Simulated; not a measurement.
Values are calculated unless marked as measured or tabulated.
Pu+, configuration [Hg] 5f6 6p5 7s1 6d1 (not the ground configuration). Level of theory: Dirac Kohn-Sham, LDA (Slater exchange, Perdew-Zunger correlation), spin-unpolarised, spherical densities, point nucleus; open shells are shared between the two j in proportion to 2j + 1 (a radial shooting solver on a logarithmic mesh with Libxc functionals).

Normalised radial functions P(r) = r R(r) (large component), r in bohr:

```
   r/bohr * 6p1/2 (the largest magnitude, 0.895, reaches the edge; | marks zero)
 0.001674                             |*
 0.002324                             |*
 0.003227                             |*
 0.004479                             | *
 0.006218                             | *
 0.008632                             |  *
  0.01189                             |   *
   0.0165                             |    *
  0.02291                             |    *
   0.0318                             |    *
  0.04415                             | *
  0.06128                          *  |
  0.08507                      *      |
   0.1181                       *     |
   0.1639                             |  *
   0.2258                             |         *
   0.3134                             |    *
   0.4351                  *          |
   0.6039               *             |
   0.8384                             |    *
    1.164                             |                        *
    1.616                             |                          *
    2.243                             |               *
    3.113                             |    *
    4.288                             |*
    5.952                             *
    8.262                             *
    11.47                             *
    15.92                             *
```

6p1/2: eigenvalue -38.545 eV, 4 radial nodes at r = 0.0504, 0.149, 0.347, 0.782 bohr, <r> = 1.58 bohr, 90 % of the charge inside 2.27 bohr.

The calculation behind this took 0.3 s on one thread (processor not recorded).
